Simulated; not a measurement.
Consider the redistribution: `[NH]=[Nb]([NH2])([NH2])[F]` + `C[Si](Cl)(Cl)C#N` → `[NH]=[Nb]([NH2])([NH2])[Cl]` + `C[Si](F)(Cl)C#N`.

Computed with an electronic-structure code on PBE0-D4/def2-TZVP structures; ΔE is electronic, products minus reactants. CCSD(T)/CBS adds triple-zeta CCSD(T) − MP2 to the extrapolated MP2 energy (def2 sets, frozen cores). DFT in def2-TZVPP. def2 core potentials past Kr. For Nb outer-core shells are correlated without core-valence functions, which leaves a few kJ/mol of doubt a bond. Each species was taken in one conformer, which may not be the lowest.

Q: Is it downhill or uphill in electronic energy at CCSD(T)/CBS, and by how much? (Best estimate.)

A: Computed: Downhill: ΔE = -53.7 kJ/mol.

Q: What do these levels give: PBE-QIDH, BHLYP, CAM-B3LYP, RPA@PBE/def2-TZVPP, SCS-MP2/def2-QZVPP, MP2/CBS(def2)? (Best estimate.)

A: Computed: PBE-QIDH -52.6, BHLYP -53.8, CAM-B3LYP -46.8, RPA@PBE/def2-TZVPP -52.3, SCS-MP2/def2-QZVPP -59.0, MP2/CBS(def2) -59.8 kJ/mol.

Q: What do rigid-rotor, harmonic-oscillator terms from PBE0-D4/def2-TZVP frequencies (298.15 K, 1 bar) make of the CCSD(T)/CBS value? (Estimate.)

A: The calculation gave: ΔZPE = +1.2 kJ/mol, ΔH = -52.7 kJ/mol, ΔS = 1 J/(mol·K), ΔG = -52.8 kJ/mol.

Largest T1 diagnostic among the species: 0.020, so the coupled-cluster value is less sure than usual.

Leaving LDA and LC-ωPBE aside and taking each functional with its dispersion term where it has one, the values, not all of them listed here, spread over 18.8 kJ/mol, from B2PLYP to revPBE-D4. LDA lies −3.6 kJ/mol from PBE without D4. At CCSD(T), def2-SVP lies +12.9 kJ/mol from the extrapolated value and def2-TZVPP −1.0 kJ/mol. From BLYP to BHLYP (50 % exact exchange), in def2-TZVPP and without D4, ΔE moves by −10.8 kJ/mol.

Wall-clock times of runs on species here (9 to 10 atoms): revPBE-D4/def2-TZVPP single point (4 runs), 2.2 to 3 s each on 2 to 4 threads; CCSD(T)/def2-TZVPP single point (4 runs), 3.6 s to 6.6 min each on 2 to 4 threads, plus one NVIDIA H100 GPU for 2 of the runs. They ran on various AMD EPYC and Arm Neoverse processors. The hosts and some GPUs were shared, and the program was a development build.
